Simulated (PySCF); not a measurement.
## Nuclear quadrupole coupling in `FC(F)[C@@H]1CO[C@@H](F)C1`

Compound: C₅H₇F₃O.
Geometry (PBE0-D3(BJ)/def2-SVP, Å), atoms numbered from 1 in this order:
```
atom  x, y, z in Å
F1     1.6625   -0.4988   -1.6331
C2     1.7710    0.2726   -0.5246
F3     2.7625   -0.2480    0.2350
C4     0.4776    0.2698    0.2514
C5     0.0519   -1.1349    0.7098
O6    -1.3578   -1.1984    0.5363
C7    -1.8520    0.0315    0.1917
F8    -2.1559    0.7607    1.3247
C9    -0.7355    0.7365   -0.5505
H10    2.0759    1.2841   -0.8463
H11    0.6188    0.9244    1.1248
H12    0.5114   -1.9233    0.0935
H13    0.3094   -1.3218    1.7628
H14   -2.7906   -0.1044   -0.3672
H15   -0.8708    1.8260   -0.5740
H16   -0.6847    0.3544   -1.5814
```

Field gradients from the PBE0/pcSseg-1 density (PySCF, non-relativistic), principal values in atomic units, ordered |Vxx| ≤ |Vyy| ≤ |Vzz|:

```json
{"atom": "O6", "Vxx": "-0.1695", "Vyy": "-1.7860", "Vzz": "1.9554"}
```

**Question.** Find the asymmetry η = (Vxx − Vyy)/Vzz and the couplings χ = eQV/h (234.96 MHz × Q in barn × V in au), with Q(17O) = −0.0256 b.

**Answer.** 
```csv
atom,environment,nucleus,η,χzz (MHz),χxx (MHz),χyy (MHz)
O6,cyclic ether oxygen,17O,0.83,-11.76,1.02,10.74
```

The tensor is traceless: Vxx + Vyy + Vzz = 0.

**Question.** What is Vzz at O6 in SI units (1 au = 9.71736 × 10²¹ V/m²)?

**Answer.** 1.9554 au = 19.002 × 10²¹ V/m².

**Question.** And the gradient at the other heavy atoms, for which no coupling is worked out here?

**Answer.** 
```json
{"atom": "F1", "environment": "fluorine of a CF2 group", "Vzz (au)": "2.873", "η": "0.10"}
{"atom": "C2", "environment": "CHF2 carbon", "Vzz (au)": "-0.544", "η": "0.73"}
{"atom": "F3", "environment": "fluorine of a CF2 group", "Vzz (au)": "2.904", "η": "0.11"}
{"atom": "C4", "environment": "sp3 CH carbon", "Vzz (au)": "-0.070", "η": "0.13"}
{"atom": "C5", "environment": "sp3 carbon bound to oxygen", "Vzz (au)": "0.406", "η": "0.31"}
{"atom": "C7", "environment": "sp3 C–F carbon", "Vzz (au)": "-0.443", "η": "0.93"}
{"atom": "F8", "environment": "alkyl fluorine", "Vzz (au)": "2.828", "η": "0.06"}
{"atom": "C9", "environment": "ring CH2 carbon", "Vzz (au)": "0.081", "η": "0.74"}
```

Were the hydrogens deuterons (Q(2H) = 0.00286 b), χzz would run from 176 kHz (H10) to 196 kHz (H15).

The structure is a single PBE0-D3(BJ)/def2-SVP conformer in the gas phase; no vibrational or solvent corrections. With so small a basis the couplings can be 20 % off.

Timing: the PBE0/pcSseg-1 NMR shielding run behind this (16 atoms in its input) took 32 s on one thread of Arm Neoverse V1, with a peak memory of 0.95 GiB. The host was shared with other jobs, which can slow a run.
